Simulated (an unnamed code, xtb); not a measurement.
Ranking isomers of C2H7FGeO

3 gas-phase structures of C2H7FGeO, from a drawn sample of its isomers (lower ones may exist). Each was relaxed with GFN2-xTB; where two conformers were screened, the lower at r2SCAN-D4/def2-SVP is listed:

A. `CO[CH2][GeH2][F]`, a singlet
B. `CC[O][GeH2][F]`, a singlet
C. `C[O][Ge@H]([CH3])[F]`, a singlet

Task: Estimate their order in r2SCAN-D4/def2-SVP energy at these geometries, lowest first.

Result: Calculated order at r2SCAN-D4/def2-SVP: C (0.0), B (24.1), A (132.0) kJ/mol.

Energies above the lowest of each column, in kJ/mol; the last columns are at B3LYP-D3(BJ)/def2-SVP geometries:

```json
{"structure": "C", "GFN2-xTB": "19.6", "HF/STO-3G": "0.0", "r2SCAN-D4/def2-SVP": "0.0", "B3LYP-D3(BJ)/def2-SVP": "0.0", "CCSD(T)/def2-SVP + ΔMP2/def2-TZVPP": "0.0"}
{"structure": "B", "GFN2-xTB": "0.0", "HF/STO-3G": "22.4", "r2SCAN-D4/def2-SVP": "24.1", "B3LYP-D3(BJ)/def2-SVP": "22.8", "CCSD(T)/def2-SVP + ΔMP2/def2-TZVPP": "30.6"}
{"structure": "A", "GFN2-xTB": "99.2", "HF/STO-3G": "89.9", "r2SCAN-D4/def2-SVP": "132.0", "B3LYP-D3(BJ)/def2-SVP": "127.9", "CCSD(T)/def2-SVP + ΔMP2/def2-TZVPP": "148.0"}
```

CCSD(T)/def2-SVP + ΔMP2/def2-TZVPP puts C lowest; GFN2-xTB picks B. Flexible structures stand in one conformer each, not always the lowest. The ΔMP2 step shifts differences by up to 13.1 kJ/mol, which makes them less sure. ΔMP2 is the change of the MP2 energy from the smaller to the larger basis.

Programs: unnamed code, xtb 6.7.1.

Wall-clock times with 12 atoms in the input: unnamed code (15 runs), 0.2 to 34 s each. They ran on 2 threads of Arm Neoverse V2. Each time covers all that its run computed. The hosts were shared with other jobs. The unnamed code was a development build.
